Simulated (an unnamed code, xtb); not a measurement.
One start, two levels: C2H6Cl2Si2 (intended: SMILES Cl[C@H]1[SiH2]C[Si@@H]1Cl), all coordinates scaled by 1.40.

```xyz
12

Cl    -3.5385    -0.8557    -0.7632
C     -1.0691    -1.1708    -0.7312
Si     0.1645     0.9134    -1.7157
C      1.1166     1.2649     0.6942
Si    -0.1050    -0.8281     1.6730
Cl     1.7914    -2.9475     2.3832
H     -0.6134    -2.5051    -1.3825
H      1.6327     0.3818    -3.0565
H     -1.1263     2.4191    -2.2682
H      0.6056     2.5852     1.3324
H      2.6618     1.1147     0.7376
H     -1.5201    -0.3721     3.0969
```
Charge 0, spin multiplicity 1.

With GFN2-xTB (xtb 6.7.1) the first stationary point (minimum) lies 421.2 kcal/mol below the start; the intended bonds are there; point group C1.

Question: What does PBE0/def2-TZVP, restricted as run in the unnamed code give from the same start?

Answer: The intended ring too, but by way of a saddle: the first stationary point (first-order saddle, 43i cm⁻¹; C1) lies 483.4 kcal/mol below the start; after following the imaginary mode down by a further 0.73 kcal/mol, it reaches a minimum with the intended bonds intact; point group C1. Si3–Si5 in the list below, which is for this minimum, is the short contact across the four-membered ring: the distance rule counts it, but it is not a new bond.
Distances (Å): Cl1–C2 1.769, C2–Si3 1.910, C2–Si5 1.890, C2–H7 1.095, Si3–C4 1.896, Si3–Si5 2.612, Si3–H8 1.485, Si3–H9 1.484, C4–Si5 1.878, C4–H10 1.089, C4–H11 1.093, Si5–Cl6 2.055, Si5–H12 1.481; angles (°): Cl1–C2–Si3 121.3, Cl1–C2–Si5 120.7, Cl1–C2–H7 108.2, Si3–C2–Si5 86.9, Si3–C2–H7 108.6, Si5–C2–H7 109.4, C2–Si3–C4 89.0, C2–Si3–Si5 46.3, C2–Si3–H8 115.5, C2–Si3–H9 111.3, C4–Si3–Si5 45.9, C4–Si3–H8 116.5, C4–Si3–H9 112.7, Si5–Si3–H8 141.4 (the first ones only).  Bonds are judged by distance (1.2 times the sum of covalent radii, 1.32 for bridging hydrogen, 1.5 where pieces are held stiffly; atoms across a flat four-ring of two O, N, S or halogen bridges, and doubly bridged s-block atoms, are not joined).
